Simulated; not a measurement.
The same path of AlCl$_{2}$H$_{3}$O (7 atoms, charge 0, multiplicity 1) was run twice with different band settings. Lost on the way: Al1–H2, O5–H7. Made: H2–H7.

Theory: RKS B3LYP-D4/6-31G*.

Relaxed end points:

```xyz
7
Properties=species:S:1:pos:R:3
Al 0.075 0.020 0.123
H 0.024 0.709 1.539
Cl 1.827 0.223 -1.059
Cl -1.761 -0.152 -0.979
O 0.106 -1.900 0.679
H -0.617 -2.390 0.243
H 0.018 -2.034 1.639
```

```xyz
7
Properties=species:S:1:pos:R:3
Al 0.047 -0.716 -0.487
H -0.005 0.293 2.079
Cl 1.814 0.342 -0.830
Cl -1.799 0.222 -0.837
O 0.152 -2.349 -0.038
H -0.642 -2.884 0.087
H 0.103 -0.433 2.210
```

Common settings: movable images 7; climbing image yes; spring 5.0 eV/Å²; optimiser quadratic models (default); force threshold 0.03 eV/Å; iteration limit 60; end points relaxed.

| run | start path |
| --- | --- |
| 1 | through a guess of the saddle point |
| 2 | straight line |

**Question.** What does each run give, and how far can it be trusted?

**Answer.** Run 1: converged after 9 iterations, highest image 0.954 eV above the first end. A vibrational analysis at the climbing image gives one clearly imaginary mode, 1360i cm⁻¹: a first-order saddle point.
Run 2: converged after 14 iterations, highest image 0.954 eV above the first end. Another band between the same ends (7 images) ends at a top of the same energy, where a vibrational analysis finds 1 clearly imaginary mode.
The orbitals stay closed-shell, which can raise the energy where a bond breaks towards radicals; this wasn't checked here.

Wall times: B3LYP-D4/6-31G* relaxation (2 runs, 7 atoms), 41 to 44 s each; B3LYP-D4/6-31G* vibrational analysis, 1.7 min; B3LYP-D4/6-31G* path search (2 runs, 7 atoms), 4.1 to 6.1 min each. They ran on one thread of Arm Neoverse V1. The times give a sense of scale, and aren't a controlled comparison. The hosts were shared, so the times are rough. The program was a development build.
